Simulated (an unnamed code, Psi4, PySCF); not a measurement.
C$_{4}$H$_{9}$NO, singlet, at a GFN2-xTB geometry. Base run: CCSD(T)/STO-3G run with PySCF.

The PySCF input:
```python
from pyscf import gto, scf, cc

mol = gto.Mole()
mol.atom = '''
    C    -1.677322   -0.500748   -0.651255
    N    -0.574228   -0.007921    0.141751
    C    -0.868691    0.332808    1.512081
    C     0.674245   -0.003861   -0.389050
    C     1.784552    0.449669    0.534129
    O     0.885858   -0.336514   -1.539616
    H    -2.449444    0.265463   -0.749323
    H    -1.291938   -0.752971   -1.637233
    H    -2.112237   -1.392440   -0.193365
    H    -0.345137    1.239396    1.814001
    H    -0.593463   -0.475785    2.197699
    H    -1.938810    0.510784    1.604961
    H     2.729609    0.327208    0.012568
    H     1.660522    1.499278    0.792834
    H     1.796925   -0.140579    1.447102
'''
mol.basis = 'sto-3g'
mol.charge = 0
mol.spin = 0
mol.verbose = 4
mol.build()

mf = scf.RHF(mol)
mf.kernel()

mycc = cc.CCSD(mf)
mycc.kernel()
et = mycc.ccsd_t()
print('E(CCSD(T)) = %.10f' % (mycc.e_tot + et))
```

The same geometry, method and basis name were run in the unnamed code and Psi4 and PySCF, at each program's defaults and at the settings that a row names. The base is PySCF at its defaults. Differences at the defaults can come from grids, fitting, cores and function types together.

| code and settings | ΔE vs base (µEh) | basis functions | E (Eh) | SCF cycles |
|---|---|---|---|---|
| PySCF, defaults (exact integrals, spherical functions, all electrons correlated) | 0.0 | 39 | -282.82567 | 10 |
| Psi4, defaults (exact integrals, spherical functions, all electrons correlated) | 0.3 | 39 | -282.82567 | 12 |
| unnamed code, defaults (factorised integrals, spherical functions, frozen core) | 2057 | 39 | -282.82361 | - |
| PySCF, frozen core | 2024 | 39 | -282.82364 | 10 |
| Psi4, exact integrals, spherical functions, frozen core | 2024 | 39 | -282.82364 | 12 |
| unnamed code, high accuracy, frozen core | 2024 | 39 | -282.82364 | - |
